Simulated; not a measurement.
One change: `CN(C)[SiH2]O` becomes `CN(C)[SiH2]S`.

PBE0-D4/def2-TZVP geometries, multiplicity 1. Each molecule was computed in one conformer, which needn't be the lowest.

```
                                          property  `CN(C)[SiH2]O`
size of the dipole moment (ωB97M-V/def2-TZVPP) / D            1.96
               LUMO energy (B3LYP/def2-TZVPP) / eV            0.29
             LUMO energy (ωB97M-V/def2-TZVPP) / eV            2.08
                HOMO energy (PBE0/def2-TZVPP) / eV           -6.54
             HOMO–LUMO gap (B3LYP/def2-TZVPP) / eV            6.62
                LUMO energy (PBE0/def2-TZVPP) / eV            0.60
```

(1) Give the same properties after the change, and the shifts. (Estimate.)

Answers

(1) Computed: 
```json
{"property": "size of the dipole moment (ωB97M-V/def2-TZVPP) / D", "`CN(C)[SiH2]S`": "1.93", "shift": "-0.03"}
{"property": "LUMO energy (B3LYP/def2-TZVPP) / eV", "`CN(C)[SiH2]S`": "0.11", "shift": "-0.18"}
{"property": "LUMO energy (ωB97M-V/def2-TZVPP) / eV", "`CN(C)[SiH2]S`": "2.02", "shift": "-0.06"}
{"property": "HOMO energy (PBE0/def2-TZVPP) / eV", "`CN(C)[SiH2]S`": "-6.57", "shift": "-0.03"}
{"property": "HOMO–LUMO gap (B3LYP/def2-TZVPP) / eV", "`CN(C)[SiH2]S`": "6.47", "shift": "-0.15"}
{"property": "LUMO energy (PBE0/def2-TZVPP) / eV", "`CN(C)[SiH2]S`": "0.39", "shift": "-0.21"}
```

Dipoles are sizes alone; their direction can turn.

B3LYP here is the variant with VWN-RPA as its local correlation; programs differ in this.

Positive LUMOs are unbound, so they and the gaps depend on the basis.

Wall times of runs on species here (14 atoms): PBE0-D4/def2-TZVPP single point (2 runs), 3 to 4 s each; B97M-V/def2-TZVPP single point, 7.5 s; wB97M-V/def2-TZVPP single point (2 runs), 11 to 16 s each; PBE0-D4/def2-TZVP relaxation (2 runs), 31 to 63 s each; PBE0-D4/def2-TZVP vibrational analysis, 4 min. They ran on 4 threads of AMD EPYC 7R13 or Arm Neoverse V2. The hosts were shared, so the times are rough. The program was a development build.
